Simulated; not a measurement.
**Energy profile**

The step: C₃H₉B ([CH3][BH][CH2][CH3]) → CH₃B ([BH][CH2]) + C₂H₆ (CC); bonds formed: C2–H5; bonds broken: B1–C2, C4–H5 (atoms numbered as in the saddle structure below).

B1  (-0.261, 1.032, 0.335)
C2  (0.580, -0.495, 0.096)
C3  (-0.245, -1.736, 0.373)
C4  (-0.022, 2.056, -0.647)
H5  (-0.235, 0.317, -0.709)
H6  (-1.043, 0.954, 1.229)
H7  (1.211, -0.611, -0.793)
H8  (1.279, -0.291, 0.913)
H9  (0.394, -2.614, 0.487)
H10  (-0.827, -1.619, 1.288)
H11  (-0.948, -1.939, -0.439)
H12  (0.670, 1.939, -1.478)
H13  (-0.552, 3.006, -0.655)
(Å)

Electronic energies by CCSD(T) at an estimated basis limit (MP2 extrapolated from triple and quadruple zeta, plus CCSD(T) − MP2 in triple zeta), on PBE0-D4/def2-TZVP structures; C$_{3}$H$_{9}$B, closed shell; no counterpoise correction. Computed with an electronic-structure code (basis: def2-TZVPP and def2-QZVPP); correlated methods freeze the cores. Extrapolation: Hartree–Fock as exp(−7.88 √X), correlation as X^−2.97.

(1) Give the profile in eV, counted from the start structure. (An estimate is asked for; the value comes from the calculation.)

No T1 diagnostic of these runs exceeds 0.015.

## Answers

(1) Computed:
| point | eV |
| --- | --- |
| start structure | 0.000 |
| saddle | 2.666 |
| end structure | 1.972 |
| separated: CH$_{3}$B (linked as [BH][CH2]; B1, C4, H6, H12, H13; singlet) + C$_{2}$H$_{6}$ (linked as [CH3][CH3]; C2, C3, H5, H7, H8, H9, H10, H11; singlet) | 2.043 |

For scale, one of the runs: CCSD(T)/def2-TZVPP, 250 basis functions, launched by `dft run in.yaml --threads 4 --pin off --events-out ev --progress --plain --max-ram 9574MiB`. Time: 2.2 min of wall clock on 4 CPU threads of an Intel Xeon; the host was shared. Peak host memory: 5.5 GiB.
